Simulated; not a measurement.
Relaxation of HfF2(OH)2 (start shape: seesaw, trans F/F). Method: B3LYP (VWN5)/def2-TZVP with def2 ECPs, restricted.

Input:
```yaml
crystal:
  periodic: [false, false, false]
  atoms:
    - { symbol: Hf, position_ang: [-0.3694, -0.6398, 0.0] }
    - { symbol: F, position_ang: [-0.3694, -0.6398, 2.2917] }
    - { symbol: F, position_ang: [-0.3694, -0.6398, -2.2917] }
    - { symbol: O, position_ang: [2.0112, -0.6398, 0.0] }
    - { symbol: H, position_ang: [2.4212, -0.6398, 0.8791] }
    - { symbol: O, position_ang: [-1.5597, 1.4219, 0.0] }
    - { symbol: H, position_ang: [-1.7646, 1.7769, -0.8791] }
basis:
  gaussian: { orbitals: def2-TZVP }
hamiltonian:
  xc: b3lyp5
magnetization:
  spin_polarized: false
relax:
  f_tol: 0.004
  max_steps: 150
  escape_saddle: false
```

Output:

```
[...]
relax step   4: F+E_penalty+E_count = -10874.89050480 eV  Δ(F+E_penalty+E_count) = -4.675e-1 eV  max|allowed force component| = 5.805e-1 eV/Å  Δτ_max = 0.1947 Å  (35 SCF iters, accepted)
these checks for a lower state are left out or cut short: starts, cluster_reference, orbital_swaps, neighbouring_geometries, increment
integrals: 0.08 GiB planned
1075 factors; their error is unknown
mean field: 0.73 GiB planned
mean field -10875.24611836 eV, -399.6579233433 hartree, gradient 1.1e-5 eV, S^2 0.000000; 0 other end points of the search recorded, 0 dependent functions left out
the calculation of the forces begins
reference -10875.24636676 eV, -399.6579324716 hartree; 24, 24 occupied and 152, 152 virtual orbitals, 1075 factors
relax step   5: F+E_penalty+E_count = -10875.24611836 eV  Δ(F+E_penalty+E_count) = -3.556e-1 eV  max|allowed force component| = 5.522e-1 eV/Å  Δτ_max = 0.1982 Å  (35 SCF iters, accepted)
these checks for a lower state are left out or cut short: starts, cluster_reference, orbital_swaps, neighbouring_geometries, increment
integrals: 0.08 GiB planned
1075 factors; their error is unknown
mean field: 0.73 GiB planned
mean field evaluation 64: about -10875.4848 eV, gradient 1.1e-5 eV
mean field -10875.48483074 eV, -399.6666958613 hartree, gradient 1.1e-5 eV, S^2 0.000000; 0 other end points of the search recorded, 0 dependent functions left out
the calculation of the forces begins
reference -10875.48508038 eV, -399.6667050355 hartree; 24, 24 occupied and 152, 152 virtual orbitals, 1075 factors
relax step   6: F+E_penalty+E_count = -10875.48483074 eV  Δ(F+E_penalty+E_count) = -2.387e-1 eV  max|allowed force component| = 3.927e-1 eV/Å  Δτ_max = 0.1962 Å  (34 SCF iters, accepted)
these checks for a lower state are left out or cut short: starts, cluster_reference, orbital_swaps, neighbouring_geometries, increment
integrals: 0.08 GiB planned
1075 factors; their error is unknown
mean field: 0.73 GiB planned
mean field -10875.60293990 eV, -399.6710362930 hartree, gradient 1.1e-5 eV, S^2 0.000000; 0 other end points of the search recorded, 0 dependent functions left out
the calculation of the forces begins
reference -10875.60319068 eV, -399.6710455088 hartree; 24, 24 occupied and 152, 152 virtual orbitals, 1075 factors
relax step   7: F+E_penalty+E_count = -10875.60293990 eV  Δ(F+E_penalty+E_count) = -1.181e-1 eV  max|allowed force component| = 2.538e-1 eV/Å  Δτ_max = 0.1950 Å  (35 SCF iters, accepted)
these checks for a lower state are left out or cut short: starts, cluster_reference, orbital_swaps, neighbouring_geometries, increment
integrals: 0.08 GiB planned
1075 factors; their error is unknown
mean field: 0.73 GiB planned
mean field -10875.66337978 eV, -399.6732574174 hartree, gradient 1.0e-5 eV, S^2 0.000000; 0 other end points of the search recorded, 0 dependent functions left out
the calculation of the forces begins
reference -10875.66363118 eV, -399.6732666564 hartree; 24, 24 occupied and 152, 152 virtual orbitals, 1075 factors
relax step   8: F+E_penalty+E_count = -10875.66337978 eV  Δ(F+E_penalty+E_count) = -6.044e-2 eV  max|allowed force component| = 4.653e-1 eV/Å  Δτ_max = 0.1568 Å  (36 SCF iters, accepted)
these checks for a lower state are left out or cut short: starts, cluster_reference, orbital_swaps, neighbouring_geometries, increment
integrals: 0.08 GiB planned
1075 factors; their error is unknown
mean field: 0.73 GiB planned
mean field -10875.68897015 eV, -399.6741978464 hartree, gradient 9.3e-6 eV, S^2 0.000000; 0 other end points of the search recorded, 0 dependent functions left out
the calculation of the forces begins
reference -10875.68922175 eV, -399.6742070925 hartree; 24, 24 occupied and 152, 152 virtual orbitals, 1075 factors
relax step   9: F+E_penalty+E_count = -10875.68897015 eV  Δ(F+E_penalty+E_count) = -2.559e-2 eV  max|allowed force component| = 3.309e-1 eV/Å  Δτ_max = 0.1245 Å  (36 SCF iters, accepted)
these checks for a lower state are left out or cut short: starts, cluster_reference, orbital_swaps, neighbouring_geometries, increment
integrals: 0.08 GiB planned
1075 factors; their error is unknown
mean field: 0.73 GiB planned
mean field -10875.69173468 eV, -399.6742994407 hartree, gradient 1.0e-5 eV, S^2 0.000000; 0 other end points of the search recorded, 0 dependent functions left out
the calculation of the forces begins
reference -10875.69198835 eV, -399.6743087631 hartree; 24, 24 occupied and 152, 152 virtual orbitals, 1075 factors
relax step  10: F+E_penalty+E_count = -10875.69173468 eV  Δ(F+E_penalty+E_count) = -2.765e-3 eV  max|allowed force component| = 4.589e-1 eV/Å  Δτ_max = 0.0614 Å  (30 SCF iters, accepted)
these checks for a lower state are left out or cut short: starts, cluster_reference, orbital_swaps, neighbouring_geometries, increment
integrals: 0.08 GiB planned
1075 factors; their error is unknown
mean field: 0.73 GiB planned
mean field evaluation 96: about -10875.6579 eV, gradient 8.4e0 eV
mean field -10875.69667620 eV, -399.6744810383 hartree, gradient 9.1e-6 eV, S^2 0.000000; 0 other end points of the search recorded, 0 dependent functions left out
the calculation of the forces begins
reference -10875.69692911 eV, -399.6744903326 hartree; 24, 24 occupied and 152, 152 virtual orbitals, 1075 factors
relax step  11: F+E_penalty+E_count = -10875.69667620 eV  Δ(F+E_penalty+E_count) = -4.942e-3 eV  max|allowed force component| = 8.959e-2 eV/Å  Δτ_max = 0.0132 Å  (32 SCF iters, accepted)
these checks for a lower state are left out or cut short: starts, cluster_reference, orbital_swaps, neighbouring_geometries, increment
integrals: 0.08 GiB planned
1075 factors; their error is unknown
mean field: 0.73 GiB planned
mean field -10875.70172338 eV, -399.6746665187 hartree, gradient 8.4e-6 eV, S^2 0.000000; 0 other end points of the search recorded, 0 dependent functions left out
the calculation of the forces begins
reference -10875.70197554 eV, -399.6746757854 hartree; 24, 24 occupied and 152, 152 virtual orbitals, 1075 factors
relax step  12: F+E_penalty+E_count = -10875.70172338 eV  Δ(F+E_penalty+E_count) = -5.047e-3 eV  max|allowed force component| = 4.330e-2 eV/Å  Δτ_max = 0.0626 Å  (37 SCF iters, accepted)
these checks for a lower state are left out or cut short: starts, cluster_reference, orbital_swaps, neighbouring_geometries, increment
integrals: 0.08 GiB planned
1075 factors; their error is unknown
mean field: 0.73 GiB planned
mean field -10875.70188923 eV, -399.6746726135 hartree, gradient 8.9e-6 eV, S^2 0.000000; 0 other end points of the search recorded, 0 dependent functions left out
the calculation of the forces begins
reference -10875.70214139 eV, -399.6746818805 hartree; 24, 24 occupied and 152, 152 virtual orbitals, 1075 factors
relax step  13: F+E_penalty+E_count = -10875.70188923 eV  Δ(F+E_penalty+E_count) = -1.658e-4 eV  max|allowed force component| = 2.233e-1 eV/Å  Δτ_max = 0.0501 Å  (31 SCF iters, accepted)
these checks for a lower state are left out or cut short: starts, cluster_reference, orbital_swaps, neighbouring_geometries, increment
integrals: 0.08 GiB planned
1075 factors; their error is unknown
mean field: 0.73 GiB planned
mean field -10875.70295303 eV, -399.6747117077 hartree, gradient 8.2e-6 eV, S^2 0.000000; 0 other end points of the search recorded, 0 dependent functions left out
the calculation of the forces begins
reference -10875.70320478 eV, -399.6747209594 hartree; 24, 24 occupied and 152, 152 virtual orbitals, 1075 factors
relax step  14: F+E_penalty+E_count = -10875.70295303 eV  Δ(F+E_penalty+E_count) = -1.064e-3 eV  max|allowed force component| = 2.208e-3 eV/Å  Δτ_max = 0.0110 Å  (32 SCF iters, accepted)
integrals: 0.08 GiB planned
1075 factors; their error is unknown
mean field: 0.73 GiB planned
mean field evaluation 128: about -10783.3896 eV, gradient 2.3e2 eV
mean field -10875.70295303 eV, -399.6747117077 hartree, gradient 4.9e-5 eV, S^2 0.000000; 1 other end points of the search recorded, 0 dependent functions left out
the calculation of the forces begins
reference -10875.70320478 eV, -399.6747209594 hartree; 24, 24 occupied and 152, 152 virtual orbitals, 1075 factors
Total energy: -10875.70320478 eV, -399.6747209594 hartree
Atom 0 at    -0.233590    -0.404583     0.000002 Å, force     0.000342     0.000585    -0.000005 eV/Å
Atom 1 at    -1.043590    -1.241050     1.535837 Å, force     0.000069    -0.000548    -0.002046 eV/Å
Atom 2 at    -0.553014    -1.524296    -1.535828 Å, force    -0.000510    -0.000212     0.002049 eV/Å
Atom 3 at     1.662388    -0.263462     0.289867 Å, force    -0.002208    -0.000047    -0.000528 eV/Å
Atom 4 at     2.588731    -0.077798     0.419980 Å, force     0.001068     0.000820     0.000191 eV/Å
Atom 5 at    -1.059332     1.307957    -0.289868 Å, force     0.001062    -0.001933     0.000528 eV/Å
Atom 6 at    -1.361693     2.203031    -0.419990 Å, force     0.000176     0.001334    -0.000189 eV/Å
Dipole moment:     0.358406     0.620762    -0.000004 e Å
```

Vibrations at the relaxed geometry, end of the output:

```
the calculation of the forces begins
reference -10875.70320409 eV, -399.6747209340 hartree; 24, 24 occupied and 152, 152 virtual orbitals, 1075 factors
Total energy: -10875.70320731 eV, -399.6747210524 hartree
Atom 0 at    -0.233590    -0.404583     0.000002 Å, force     0.000413     0.000698    -0.000002 eV/Å
Atom 1 at    -1.043590    -1.241050     1.535837 Å, force     0.000120    -0.000476    -0.001667 eV/Å
Atom 2 at    -0.553014    -1.524296    -1.535828 Å, force    -0.000474    -0.000133     0.001669 eV/Å
Atom 3 at     1.662388    -0.263462     0.289867 Å, force    -0.002213    -0.000223    -0.000443 eV/Å
Atom 4 at     2.588731    -0.077798     0.419980 Å, force     0.001071     0.000819     0.000196 eV/Å
Atom 5 at    -1.059332     1.307957    -0.289868 Å, force     0.000910    -0.002024     0.000443 eV/Å
Atom 6 at    -1.361693     2.203031    -0.419990 Å, force     0.000173     0.001338    -0.000195 eV/Å
Dipole moment:     0.358405     0.620761    -0.000004 e Å
Vibrations: 148.28 161.26 162.23 166.18 174.44 175.38 207.83 232.38 275.12 615.70 623.52 687.12 713.09 3965.09 3968.54 cm⁻¹, zero-point energy 0.761026 eV
```

Outcome: the intended bonds are there, in a shape that is tetrahedral; minimum. Spin–orbit coupling is left out, which matters for heavy atoms. Bonds are judged by distance (1.2 times the sum of covalent radii, 1.32 for bridging hydrogen, 1.5 where pieces are held stiffly; atoms across a flat four-ring of two O, N, S or halogen bridges, and doubly bridged s-block atoms, are not joined).
